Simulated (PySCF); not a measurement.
BO, charge +1, singlet, geometry from GFN2-xTB (a state made from the parent by changing its charge); PySCF with CCSD/cc-pVDZ.

Starting point, a job that works:

Here is a job for PySCF.
```python
from pyscf import gto, scf, cc

mol = gto.Mole()
mol.atom = '''
    B    -0.00000000   -0.00000000   -0.70456544
    O     0.00000000    0.00000000    0.44035340
'''
mol.basis = 'cc-pvdz'
mol.charge = 1
mol.verbose = 4
mol.build()

mf = scf.RHF(mol)
mf.kernel()

mycc = cc.CCSD(mf)
mycc.kernel()
print('E(CCSD) = %.10f' % mycc.e_tot)
mf.analyze()
```

It converges to -99.29343 Eh.

Edit:
```diff
 mf = scf.RHF(mol)
-mf.kernel()
+mf.kernel
+print('E =', mf.e_tot)
 print('E(CCSD) = %.10f' % mycc.e_tot)
-mf.analyze()
```

Q: What happens when this is run?

A: mf.kernel was named but not called. The script prints E = 0, as no SCF has run by then; the correlated step runs the SCF itself and ends at -99.29343 Eh, so the printed SCF energy alone is wrong.

Edit:
```diff
 mol.basis = 'cc-pvdz'
-mol.charge = 1
 mol.build()
```

Q: What happens when this is run?

A: The charge was left out. The program stops before any SCF cycle: `RuntimeError: Electron number 13 and spin 0 are not consistent`.

Edit:
```diff
 mf = scf.RHF(mol)
+mf.max_cycle = 4
 mf.kernel()
```

Q: What does the program do after this edit?

A: max_cycle is too small for the SCF. The run doesn't converge: `SCF not converged.`.
